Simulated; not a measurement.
A short molecular-dynamics run on Rh(trop)3 (C₂₁H₁₅O₆Rh).

```yaml
crystal:
  periodic: [false, false, false]
  atoms:
    - {symbol: Rh, position_ang: [0.002027, 0.003278, -0.001339]}
    - {symbol: O, position_ang: [0.166704, 0.042734, 1.996530]}
    - {symbol: C, position_ang: [1.388447, 0.017992, 2.410194]}
    - {symbol: C, position_ang: [1.614672, 0.051648, 3.805156]}
    - {symbol: C, position_ang: [2.801141, 0.026719, 4.533364]}
    - {symbol: C, position_ang: [4.125132, -0.035272, 4.086619]}
    - {symbol: C, position_ang: [4.560046, -0.087530, 2.758272]}
    - {symbol: C, position_ang: [3.821654, -0.092150, 1.577860]}
    - {symbol: C, position_ang: [2.425215, -0.042614, 1.363938]}
    - {symbol: O, position_ang: [2.000954, -0.050878, 0.145626]}
    - {symbol: H, position_ang: [0.680690, 0.102669, 4.374796]}
    - {symbol: H, position_ang: [2.670428, 0.061938, 5.620817]}
    - {symbol: H, position_ang: [4.902064, -0.043645, 4.857009]}
    - {symbol: H, position_ang: [5.645934, -0.132656, 2.617928]}
    - {symbol: H, position_ang: [4.382885, -0.138866, 0.638573]}
    - {symbol: O, position_ang: [-1.996053, 0.164368, -0.041066]}
    - {symbol: C, position_ang: [-2.411910, 1.385397, -0.017999]}
    - {symbol: C, position_ang: [-3.807040, 1.609272, -0.059080]}
    - {symbol: C, position_ang: [-4.537504, 2.794369, -0.034745]}
    - {symbol: C, position_ang: [-4.093486, 4.118888, 0.034883]}
    - {symbol: C, position_ang: [-2.766225, 4.555933, 0.096041]}
    - {symbol: C, position_ang: [-1.584459, 3.819728, 0.102386]}
    - {symbol: C, position_ang: [-1.367667, 2.423933, 0.047149]}
    - {symbol: O, position_ang: [-0.148564, 2.001999, 0.055694]}
    - {symbol: H, position_ang: [-4.374732, 0.674443, -0.116048]}
    - {symbol: H, position_ang: [-5.624489, 2.661867, -0.077016]}
    - {symbol: H, position_ang: [-4.865306, 4.894410, 0.042178]}
    - {symbol: H, position_ang: [-2.628122, 5.641846, 0.147123]}
    - {symbol: H, position_ang: [-0.646433, 4.382491, 0.155510]}
    - {symbol: O, position_ang: [0.044123, -1.994529, -0.163459]}
    - {symbol: C, position_ang: [0.019040, -2.409795, -1.384629]}
    - {symbol: C, position_ang: [0.057976, -3.804892, -1.609081]}
    - {symbol: C, position_ang: [0.032414, -4.534839, -2.794450]}
    - {symbol: C, position_ang: [-0.036030, -4.090131, -4.118795]}
    - {symbol: C, position_ang: [-0.095044, -2.762575, -4.555259]}
    - {symbol: C, position_ang: [-0.100830, -1.581121, -3.818509]}
    - {symbol: C, position_ang: [-0.046678, -1.365006, -2.422586]}
    - {symbol: O, position_ang: [-0.056017, -0.146097, -1.999983]}
    - {symbol: H, position_ang: [0.114187, -4.373049, -0.674489]}
    - {symbol: H, position_ang: [0.072720, -5.621953, -2.662374]}
    - {symbol: H, position_ang: [-0.044133, -4.861591, -4.894665]}
    - {symbol: H, position_ang: [-0.145014, -2.623897, -5.641147]}
    - {symbol: H, position_ang: [-0.152699, -0.642815, -4.380928]}
basis:
  gaussian: {orbitals: def2-SVP, fitting: {mean_field: def2-universal-jkfit}}
hamiltonian: {xc: {name: BLYP}}
md: {timestep: 2 fs, n_steps: 15, ensemble: nvt_nose_hoover, temperature: 500, initial_velocities: maxwell_boltzmann, seed: 90}
scf: {omitted_lower_state_checks: [starts]}
```

```sh
$ dft run in.yaml --threads 2 --pin off --events-out ev --progress --plain --max-ram 22528MiB --backend cuda --devices 0, --max-vram 18GiB
```

| step | time (fs) | potential energy (eV) | kinetic (eV) | T (K) | conserved (eV) |
| --- | --- | --- | --- | --- | --- |
| 0 | 0.0 | -37276.4172 | 2.6498 | 500 | -37273.7673 |
| 1 | 2.0 | -37275.8316 | 2.1748 | 410 | -37273.6569 |
| 2 | 4.0 | -37275.3255 | 1.6340 | 308 | -37273.6918 |
| 3 | 6.0 | -37274.8311 | 1.1864 | 224 | -37273.6457 |
| 4 | 8.0 | -37274.8470 | 1.1950 | 225 | -37273.6540 |
| 5 | 10.0 | -37275.2051 | 1.4798 | 279 | -37273.7291 |
| 6 | 12.0 | -37275.0277 | 1.3847 | 261 | -37273.6493 |
| 7 | 14.0 | -37275.0758 | 1.3763 | 260 | -37273.7086 |
| 8 | 16.0 | -37274.9015 | 1.2457 | 235 | -37273.6681 |
| 9 | 18.0 | -37274.9010 | 1.2665 | 239 | -37273.6505 |
| 10 | 20.0 | -37275.2783 | 1.5801 | 298 | -37273.7189 |
| 11 | 22.0 | -37275.2386 | 1.6066 | 303 | -37273.6586 |
| 12 | 24.0 | -37275.3442 | 1.6609 | 313 | -37273.7164 |
| 13 | 26.0 | -37275.1274 | 1.4821 | 280 | -37273.6851 |
| 14 | 28.0 | -37274.8774 | 1.2746 | 240 | -37273.6490 |
| 15 | 30.0 | -37275.0756 | 1.4257 | 269 | -37273.7030 |

Velocities are drawn at the set temperature; a run this short doesn't reach equilibrium.

In the def2 sets Rh takes a core potential; there is no spin–orbit coupling. The restricted singlet is unstable towards broken spin symmetry in Hartree–Fock (as tested in another run); at RKS BLYP/def2-SVP this wasn't settled.

Frames (Å, forces in eV/Å):

```xyz
43
time=0.0 fs
Rh    0.002    0.003   -0.001    0.002    0.003    0.003
O     0.167    0.043    1.997   -0.714    0.010    0.197
C     1.388    0.018    2.410    0.400   -0.007    0.216
C     1.615    0.052    3.805   -0.113    0.006    0.130
C     2.801    0.027    4.533   -0.029    0.007    0.215
C     4.125   -0.035    4.087    0.138   -0.001    0.137
C     4.560   -0.088    2.758    0.214   -0.009   -0.031
C     3.822   -0.092    1.578    0.129   -0.006   -0.114
C     2.425   -0.043    1.364    0.220    0.001    0.398
O     2.001   -0.051    0.146    0.191   -0.004   -0.716
H     0.681    0.103    4.375   -0.168    0.010    0.130
H     2.670    0.062    5.621   -0.022    0.007    0.224
H     4.902   -0.044    4.857    0.157   -0.002    0.156
H     5.646   -0.133    2.618    0.224   -0.009   -0.024
H     4.383   -0.139    0.639    0.128   -0.010   -0.169
O    -1.996    0.164   -0.041   -0.197   -0.714   -0.009
C    -2.412    1.385   -0.018   -0.217    0.400    0.006
C    -3.807    1.609   -0.059   -0.131   -0.113   -0.007
C    -4.538    2.794   -0.035   -0.215   -0.030   -0.008
C    -4.093    4.119    0.035   -0.137    0.138    0.001
C    -2.766    4.556    0.096    0.031    0.215    0.010
C    -1.584    3.820    0.102    0.114    0.130    0.007
C    -1.368    2.424    0.047   -0.399    0.220   -0.001
O    -0.149    2.002    0.056    0.715    0.191    0.004
H    -4.375    0.674   -0.116   -0.129   -0.168   -0.011
H    -5.624    2.662   -0.077   -0.224   -0.022   -0.008
H    -4.865    4.894    0.042   -0.156    0.157    0.002
H    -2.628    5.642    0.147    0.024    0.224    0.010
H    -0.646    4.382    0.156    0.169    0.129    0.011
O     0.044   -1.995   -0.163    0.011   -0.197    0.714
C     0.019   -2.410   -1.385   -0.007   -0.217   -0.401
C     0.058   -3.805   -1.609    0.007   -0.131    0.113
C     0.032   -4.535   -2.794    0.008   -0.215    0.030
C    -0.036   -4.090   -4.119   -0.001   -0.137   -0.138
C    -0.095   -2.763   -4.555   -0.010    0.031   -0.215
C    -0.101   -1.581   -3.819   -0.007    0.114   -0.130
C    -0.047   -1.365   -2.423    0.001   -0.399   -0.219
O    -0.056   -0.146   -2.000   -0.005    0.715   -0.194
H     0.114   -4.373   -0.674    0.011   -0.130    0.168
H     0.073   -5.622   -2.662    0.008   -0.224    0.022
H    -0.044   -4.862   -4.895   -0.002   -0.156   -0.157
H    -0.145   -2.624   -5.641   -0.010    0.024   -0.224
H    -0.153   -0.643   -4.381   -0.011    0.169   -0.128
43
time=6.0 fs
Rh    0.013   -0.004    0.001   -0.328    0.564    0.170
O     0.189    0.064    2.003   -3.146    0.005   -0.719
C     1.375    0.036    2.405    1.075   -0.187    0.216
C     1.573    0.050    3.795    0.644    0.733    1.490
C     2.774    0.095    4.487    1.215   -0.927    1.384
C     4.128   -0.079    4.107    0.745   -0.094    1.031
C     4.591   -0.077    2.789   -0.724    0.095   -1.827
C     3.783   -0.080    1.583    1.374   -0.309    0.087
C     2.377   -0.032    1.324    3.071    0.046    3.918
O     2.027   -0.025    0.134   -1.390   -0.111   -3.158
H     0.713    0.149    4.497   -0.110   -0.113   -0.915
H     2.738    0.128    5.603   -0.599    0.065   -0.394
H     4.859   -0.279    4.992   -0.857    0.671   -1.496
H     5.677   -0.016    2.568   -0.200   -0.390    0.301
H     4.321   -0.215    0.591   -0.139    0.379    1.000
O    -1.993    0.164   -0.009   -0.001   -1.383   -0.060
C    -2.411    1.380   -0.008   -1.393    0.041   -0.006
C    -3.828    1.597   -0.067   -0.085    0.148    0.314
C    -4.530    2.830    0.018   -0.655   -1.848   -1.301
C    -4.065    4.127    0.045   -0.699    0.590    0.391
C    -2.741    4.559    0.046   -0.274    0.870    1.167
C    -1.599    3.813    0.140    1.554   -0.733   -1.247
C    -1.365    2.388    0.045   -3.010    3.081    0.415
O    -0.176    2.053    0.084    3.582   -2.003   -0.163
H    -4.417    0.638   -0.118    0.375    0.721   -0.033
H    -5.632    2.777   -0.190    0.466   -0.309    0.620
H    -4.909    4.815    0.166    0.279    0.734   -0.251
H    -2.525    5.621    0.222   -0.380    0.370   -0.424
H    -0.634    4.370    0.038   -0.399   -0.233    0.496
O     0.053   -2.023   -0.157    0.094    0.891    1.699
C     0.048   -2.409   -1.361   -0.401   -0.737   -2.683
C     0.011   -3.812   -1.589   -0.247   -1.577   -0.888
C     0.026   -4.597   -2.821    0.061    0.854    1.529
C    -0.002   -4.127   -4.174    0.689   -0.925    0.451
C    -0.085   -2.806   -4.598    0.116    2.553    0.283
C    -0.112   -1.545   -3.849   -0.823   -1.793   -1.405
C    -0.052   -1.348   -2.444    0.304   -0.032    0.380
O    -0.079   -0.130   -1.980   -0.080    0.141   -0.768
H    -0.083   -4.360   -0.595    0.306    0.242   -1.098
H     0.090   -5.694   -2.579   -0.121    0.621   -0.630
H     0.183   -4.835   -5.015   -0.381   -0.116    0.591
H    -0.091   -2.620   -5.708   -0.077   -0.303    0.664
H    -0.377   -0.675   -4.516    0.570   -0.289    0.871
43
time=14.0 fs
Rh    0.027   -0.012    0.006   -0.570    1.107    0.214
O     0.136    0.090    1.995    0.655   -0.265    0.263
C     1.382    0.052    2.408   -1.530   -0.173   -0.011
C     1.557    0.078    3.821    0.509    0.722   -1.100
C     2.781    0.143    4.477   -0.339   -1.075    1.762
C     4.128   -0.131    4.124   -0.691    0.937   -1.733
C     4.592   -0.062    2.772   -0.220   -0.554    1.056
C     3.783   -0.072    1.618    1.421    0.119    0.233
C     2.418   -0.014    1.385   -0.755    0.105   -2.373
O     2.029    0.006    0.053    0.640   -0.220    2.917
H     0.595    0.176    4.360    0.379    0.016    0.082
H     2.585    0.248    5.561    0.438   -0.088    0.132
H     4.808   -0.342    4.936    0.621    0.268    0.415
H     5.697   -0.051    2.612   -0.472   -0.263    0.006
H     4.334   -0.161    0.690    0.355    0.159   -0.609
O    -1.994    0.130    0.032   -0.959    0.833   -0.157
C    -2.456    1.366    0.005    0.912   -0.734    0.097
C    -3.851    1.603   -0.064    0.164    0.140    0.216
C    -4.530    2.817    0.036   -0.274    0.996   -0.623
C    -4.056    4.161    0.074   -0.655    0.498    0.198
C    -2.719    4.597    0.029   -0.368    0.750    1.071
C    -1.581    3.790    0.139   -0.569    2.654   -0.877
C    -1.440    2.437    0.062    2.811   -2.277    0.406
O    -0.130    2.066    0.115   -1.850   -0.821   -0.436
H    -4.445    0.695   -0.149   -0.249   -0.340   -0.012
H    -5.626    2.762   -0.066   -0.071   -0.202    0.286
H    -4.823    4.988    0.202    0.497   -0.868   -0.350
H    -2.556    5.717    0.115   -0.097   -0.988   -0.281
H    -0.625    4.327    0.114    0.188   -0.026    0.239
O     0.068   -2.041   -0.116    0.104   -0.339   -2.363
C     0.068   -2.434   -1.416   -0.745    0.009    1.177
C    -0.058   -3.862   -1.625    0.240    0.936   -1.043
C     0.020   -4.627   -2.813    0.122    0.771   -1.714
C     0.068   -4.189   -4.210    0.257    1.692    1.774
C    -0.065   -2.786   -4.626    0.373   -1.814    0.332
C    -0.157   -1.578   -3.919   -0.346    0.142    1.903
C    -0.046   -1.331   -2.463    0.050   -0.605   -0.203
O    -0.113   -0.108   -1.981    0.127   -1.157   -1.412
H    -0.209   -4.401   -0.695    0.152   -0.290    0.462
H     0.061   -5.719   -2.694   -0.099   -0.097    0.183
H     0.314   -4.933   -4.998   -0.397    0.200    0.298
H    -0.069   -2.695   -5.717   -0.135    0.236   -0.289
H    -0.445   -0.659   -4.459    0.379   -0.092   -0.138
43
time=22.0 fs
Rh    0.037   -0.013    0.011   -1.174    0.535   -0.662
O     0.094    0.107    1.993    1.021   -0.399    0.431
C     1.337    0.060    2.407    0.874    0.011   -0.651
C     1.573    0.140    3.805    0.685    0.102   -0.403
C     2.780    0.139    4.542   -0.201   -0.694   -0.797
C     4.112   -0.141    4.097   -2.549    1.349   -0.260
C     4.573   -0.075    2.796    0.503   -1.117    0.133
C     3.847   -0.058    1.633   -1.864    0.595   -0.744
C     2.441    0.008    1.362   -0.731   -0.032   -0.873
O     2.049    0.030    0.063    0.680   -0.159    2.292
H     0.604    0.221    4.290   -0.211    0.214    0.772
H     2.619    0.314    5.605    0.180   -0.173    0.510
H     4.846   -0.200    4.825    1.713   -0.179    2.005
H     5.651   -0.229    2.657    0.204    0.210    0.028
H     4.406   -0.009    0.730    0.738   -0.110   -1.257
O    -2.026    0.115    0.067   -0.108   -0.288   -0.228
C    -2.468    1.327    0.022    0.653    1.244    0.012
C    -3.871    1.607   -0.052    1.029    0.929    0.030
C    -4.547    2.839    0.028    0.935    0.732    0.767
C    -4.054    4.190    0.108   -0.905   -0.160   -0.615
C    -2.721    4.636    0.060   -0.186    0.427   -0.520
C    -1.572    3.858    0.098   -0.033   -1.606    0.543
C    -1.409    2.419    0.098    0.551    0.331   -0.123
O    -0.135    2.043    0.131   -1.251   -0.521   -0.224
H    -4.488    0.737   -0.162   -0.522   -0.892    0.077
H    -5.605    2.664    0.199   -0.733    0.416   -0.363
H    -4.777    5.052    0.089    0.028   -0.876    0.129
H    -2.594    5.739   -0.115    0.073   -0.589    0.556
H    -0.591    4.278    0.299    0.387    0.728   -0.388
O     0.087   -2.066   -0.150    0.058   -0.245   -1.872
C     0.052   -2.461   -1.433   -0.642    0.186    0.597
C    -0.118   -3.884   -1.689    0.795    1.784   -0.539
C     0.019   -4.625   -2.868   -0.123    0.827    0.656
C     0.150   -4.175   -4.169   -0.442    1.210   -1.063
C    -0.030   -2.828   -4.643   -0.107   -0.097    1.508
C    -0.214   -1.619   -3.910    1.053   -0.853    1.162
C    -0.041   -1.345   -2.487   -0.598   -1.224    0.214
O    -0.141   -0.126   -2.032    0.452   -0.737   -0.413
H    -0.218   -4.459   -0.801   -0.185   -0.608    1.296
H    -0.019   -5.697   -2.754    0.035   -0.807    0.206
H     0.246   -4.987   -4.892    0.097    0.077   -0.572
H    -0.105   -2.692   -5.713    0.092   -0.041   -0.748
H    -0.315   -0.691   -4.454   -0.269    0.499   -0.608
43
time=30.0 fs
Rh    0.040   -0.010    0.013   -1.692   -0.410   -1.419
O     0.088    0.110    2.005    0.437   -0.385   -0.137
C     1.329    0.070    2.384    1.754    0.344    1.129
C     1.599    0.211    3.783    0.365   -0.343    1.163
C     2.766    0.105    4.597    0.331    0.122   -1.700
C     4.066   -0.096    4.129    1.468    0.299    0.487
C     4.574   -0.140    2.819   -1.459    0.010   -1.404
C     3.872   -0.017    1.579    0.027   -0.001    1.109
C     2.438    0.028    1.316    1.471   -0.117    4.218
O     2.085    0.047    0.136   -1.588    0.019   -3.760
H     0.737    0.354    4.439   -0.733    0.102   -0.333
H     2.757    0.252    5.680   -0.781   -0.002    0.229
H     4.896   -0.056    4.877   -0.535   -0.307   -0.018
H     5.646   -0.297    2.722    0.484    0.151   -0.037
H     4.499    0.071    0.666   -0.320   -0.247    0.170
O    -2.063    0.096    0.094    0.726    0.312   -0.330
C    -2.450    1.340    0.041   -0.760    0.788    0.080
C    -3.869    1.620   -0.040    0.429    1.042    0.362
C    -4.551    2.888    0.055    0.557   -1.711    0.602
C    -4.074    4.198    0.113    0.446   -0.047   -0.555
C    -2.734    4.665    0.074    0.268   -1.506   -0.451
C    -1.550    3.886    0.082   -0.476   -1.043    0.824
C    -1.361    2.408    0.128   -2.711    1.892   -0.568
O    -0.174    1.996    0.138    2.127   -0.594   -0.028
H    -4.509    0.721   -0.091    0.156    0.068    0.029
H    -5.638    2.796    0.236    0.023   -0.072   -0.485
H    -4.893    4.902    0.047   -0.196    0.877    0.232
H    -2.568    5.725   -0.083   -0.040    0.629    0.308
H    -0.608    4.449    0.240   -0.076   -0.267   -0.426
O     0.110   -2.096   -0.241    0.153    1.042    2.226
C     0.004   -2.479   -1.434   -0.157    0.111   -2.605
C    -0.149   -3.862   -1.727    0.411   -0.982    0.726
C     0.011   -4.618   -2.895   -0.065    0.642    1.133
C     0.214   -4.125   -4.178   -0.640   -2.157   -0.589
C    -0.001   -2.865   -4.630   -0.530    2.740    0.329
C    -0.229   -1.668   -3.869    1.104   -1.173   -1.514
C    -0.063   -1.411   -2.498   -0.723    0.099    0.507
O    -0.152   -0.171   -2.098    0.517   -0.151    0.876
H    -0.246   -4.465   -0.804   -0.113    0.143   -0.039
H    -0.070   -5.701   -2.751    0.131   -0.188   -0.105
H     0.218   -4.887   -4.956    0.425   -0.405   -0.364
H    -0.074   -2.736   -5.721    0.152    0.079   -0.022
H    -0.274   -0.799   -4.526   -0.367    0.600    0.151
```

It took 60 s on 2 threads of AMD EPYC 7R13 on a shared host and a share (18 GiB) of an NVIDIA H100 80GB HBM3, peak host memory 1.1 GiB.
